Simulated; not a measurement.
Species: the gallium ion Ga2+. Configuration: [Ar] 3d10 4s1. All-electron calculation, Dirac Kohn-Sham, LDA (Slater exchange, Perdew-Wang correlation), spin-unpolarised, spherical densities, point nucleus. Program: a radial shooting solver on a logarithmic mesh with Libxc functionals.

Spin-orbit splittings of the eigenvalues, e(l+1/2) - e(l-1/2), with zeta = 2 splitting/(2l+1) and mean radii in bohr:

shell  occ.  splitting (eV)  zeta (eV)  <r> j=l-1/2  <r> j=l+1/2
2p        6           27.60      18.40       0.1885       0.1920
3p        6           3.638      2.425       0.6725       0.6834
3d       10          0.4678     0.1871       0.7952       0.8010
4p        0          0.2510     0.1673        2.460        2.490

Timing: the calculation behind this took 0.15 s (wall time) on one thread (processor not recorded).
